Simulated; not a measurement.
**Reading a saddle point**

A first-order saddle point of GaNH6, closed shell, PBE0-D4/def2-TZVP, with one imaginary mode of 1301i cm⁻¹:

```json
{"atom": "Ga1", "x (Å)": "-0.8288", "y (Å)": "0.3033", "z (Å)": "-0.4036"}
{"atom": "H2", "x (Å)": "0.5610", "y (Å)": "-0.3358", "z (Å)": "-1.4777"}
{"atom": "H3", "x (Å)": "-0.9114", "y (Å)": "1.8348", "z (Å)": "-0.6896"}
{"atom": "H4", "x (Å)": "-1.9589", "y (Å)": "-0.7681", "z (Å)": "-0.4971"}
{"atom": "H5", "x (Å)": "0.8774", "y (Å)": "-0.3936", "z (Å)": "-0.5467"}
{"atom": "N6", "x (Å)": "0.6235", "y (Å)": "-0.1882", "z (Å)": "0.8421"}
{"atom": "H7", "x (Å)": "0.5106", "y (Å)": "-0.9920", "z (Å)": "1.4431"}
{"atom": "H8", "x (Å)": "1.1264", "y (Å)": "0.5396", "z (Å)": "1.3295"}
```

Program: an electronic-structure code. Basis: def2-TZVPP and def2-QZVPP. Cores are frozen in the correlated methods. Filled d shells of the heavier atoms are correlated. The def2 sets are not built for correlating such inner shells, so the correlated values are less sure here. Extrapolation: Hartree–Fock as exp(−7.88 √X), correlation as X^−2.97.

Task: Which contacts change along the imaginary mode, and what lies on either side? (Judge from chemistry; the calculation decides.)

Result: The calculation gives: The step is GaH₃ + NH₃ → GaNH₄ ([NH2][GaH2]) + H₂, with the molecules in contact on both sides. Shortening one way: Ga1–N6, H2–H5; lengthening the same way: Ga1–H2, H5–N6.
```tsv
pair	one side (Å)	saddle (Å)	other side (Å)
Ga1–N6	2.15	1.98	1.81
H2–H5	3.06	0.99	0.75
Ga1–H2	1.58	1.87	3.12
H5–N6	1.01	1.43	3.34
```

Task: Which side is lower, and how far does the saddle lie above each? (To be estimated.)

Result: By the calculation: The side with Ga1–H2, H5–N6 short is lower by 13.49 kcal/mol; the saddle lies 38.74 kcal/mol above it and 25.25 kcal/mol above the other (CCSD(T) at an estimated basis limit (MP2 extrapolated from triple and quadruple zeta, plus CCSD(T) − MP2 in triple zeta); electronic energies).

The T1 diagnostic stays at or below 0.014.

The step is the kind of exchange with an N–H group that builds nitride films in atomic layer and chemical vapour deposition.

Labels in which every atom is bracketed show which atoms are joined, not bond orders.

For scale, one of the runs: CCSD(T)/def2-TZVPP, 163 basis functions, launched by `dft run in.yaml --threads 2 --pin off --events-out ev --progress --plain --max-ram 4352MiB`. Time: 17 s of wall clock on 2 CPU threads of an Intel Xeon Platinum 8488C; the host was shared. Peak host memory: 1.3 GiB.
